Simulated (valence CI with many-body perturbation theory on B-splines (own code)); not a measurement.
Sensitivity of CI+MBPT for Cn⁸⁺

Computed by valence CI with perturbative core correlation (CI+MBPT): four valence electrons over a frozen Dirac-Fock core [Rn] 5f14, radial functions for each j: 6 s, 6 p, 5 d, 5 f, 1 g, with the one-electron correlation potential Σ1, the two-electron term Σ2, the three-electron term Σ3, Breit, model QED; selected CI, second order for the rest, scaled by the run's own slope (own B-spline code, finite nucleus).

No measured levels were compared; by estimate terms of the open shell hold to 2 to 4 % of their energy, and close levels can change places; different configurations can be misplaced against each other by 1,000 to 8,000 cm⁻¹. Only levels of the ground parity were solved; by the run's estimate the other parity begins above the list, which can be wrong where configurations are misplaced. The start configuration was taken from a lighter ion of the sequence.

The reference run has the lowest level (6d3/2^4) J=0 and an ionisation energy of 120.300 eV. Its largest variational space holds 10000 state functions.

Levels are named by their leading jj configuration (3d3/2^4 stands for four electrons in 3d with j = 3/2), which in mixed levels can hold well under half, so a name can repeat and another be missing. Letters in brackets count levels of one name in rising energy.

Changed runs:
A. lowest core n in screening and Σ2 5 → 4; Davidson tolerance 2e-05 → 0.001
B. scale of Σ1 1 → 0; scale of Σ2 1 → 0; three-electron term on → off; Breit term on → off; QED terms on → off
C. scale of Σ2 1 → 0; orbitals per symmetry with explicit Σ2 and valence Breit (the others get mean screening factors) 5 → 1
D. closed core [Rn] 5f14 → [Rn] 5f14 6d1 (bad on purpose)

Excitation energies of the reference run in cm⁻¹, and shifts in cm⁻¹:

```tsv
Level	Reference	A	B	C
(6d3/2^3 6d5/2) J=1	28148	-40	-2385	-155
(6d3/2^3 6d5/2) J=2	40139	-52	-2797	-225
(6d3/2^3 6d5/2) J=4	41454	-48	-2529	-299
(6d3/2^3 6d5/2) J=3	44471	-55	-2726	-235
(6d3/2^2 6d5/2^2) J=0	66027	-79	-5654	-1325
(6d3/2^2 6d5/2^2) J=2 [a]	67663	-80	-5117	-928
(6d3/2^2 6d5/2^2) J=4 [a]	69247	-86	-5108	-656
(6d3/2^2 6d5/2^2) J=3 [a]	70512	-87	-4832	-528
(6d3/2^2 6d5/2^2) J=5	75746	-90	-4882	-505
(6d3/2^2 6d5/2^2) J=1	76307	-86	-5980	-1372
(6d3/2^2 6d5/2^2) J=6	79556	-91	-5010	-560
(6d3/2^2 6d5/2^2) J=2 [b]	82162	-90	-5590	-1105
Ionisation energy (eV)	120.300	-0.023	-2.781	-0.956
```

Run D: It gave no result: the perturbation theory needs a core of closed shells. The program said: "the core must hold closed shells only".

Timing: 4 of the runs behind this took 74 s to 2.8 min of wall time each, on one thread of Arm Neoverse V1. The hosts were shared, so the times are rough.
